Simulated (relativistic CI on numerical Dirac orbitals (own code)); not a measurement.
## Slater and spin-orbit integrals, Pa⁶⁶⁺

These numbers are calculated, not measured: Dirac-Coulomb-Breit CI, orbitals from a KLI potential per configuration, model QED (radiative potential, 1s self-energy scaled to tabulated hydrogen-like ionisation energies), unscaled Slater integrals (own radial code, finite nucleus).

Slater integrals F^k, G^k are unscaled and averaged over j, outside the closed core [Ne]; ζ comes from projecting the Hamiltonian with its Breit term on Σ l·s of the shell.

- 3s2 3p6 3d7: F^2(3d,3d) = 767510, F^4(3d,3d) = 495630, ζ(3d) = 597000 cm⁻¹; <r>(3d) = 0.133, <r^2>(3d) = 0.02049 (bohr units).
- 3s2 3p5 3d8: ζ(3p) = 4.8209e+06, F^2(3d,3d) = 766720, F^4(3d,3d) = 495100, F^2(3p,3d) = 667770, G^1(3p,3d) = 712040, G^3(3p,3d) = 473880, ζ(3d) = 593530 cm⁻¹; <r>(3p) = 0.1465, <r^2>(3p) = 0.02501, <r>(3d) = 0.1331, <r^2>(3d) = 0.02053 (bohr units).
- 3s2 3p4 3d9: F^2(3p,3p) = 658250, ζ(3p) = 4.8197e+06, F^2(3p,3d) = 667410, G^1(3p,3d) = 712080, G^3(3p,3d) = 473780, ζ(3d) = 590070 cm⁻¹; <r>(3p) = 0.1466, <r^2>(3p) = 0.02503, <r>(3d) = 0.1332, <r^2>(3d) = 0.02057 (bohr units).

Question: Give the Racah parameters of the d shell in 3s2 3p6 3d7.

Answer: B = F²/49 − 5F⁴/441 = 10044 cm⁻¹ and C = 35F⁴/441 = 39336 cm⁻¹.

Averages of the first 10 configurations, taken without configuration mixing, which lowers the lowest level and can move excited configurations by several eV; other configurations of the list can lie among them:

| Configuration | Parity | States | Average energy above the lowest level (eV) |
| --- | --- | --- | --- |
| 3s2 3p6 3d7 | even | 120 | 238.1 |
| 3s2 3p5 3d8 | odd | 270 | 1121.5 |
| 3s2 3p4 3d9 | even | 150 | 2015.6 |
| 3s 3p6 3d8 | even | 90 | 2051.2 |
| 3p6 3d9 | even | 10 | 3878.8 |
| 3s 3p5 3d9 | odd | 120 | 2932.3 |
| 3s2 3p6 3d6 4s | even | 420 | 3137.9 |
| 3s2 3p6 3d6 4p | odd | 1260 | 3492.6 |
| 3s2 3p4 3d8 4s | even | 1350 | 4891.2 |
| 3s2 3p6 3d6 4d | even | 2100 | 3833.0 |

Timing: the calculation behind this took 1.1 s of wall time on one thread (processor not recorded).
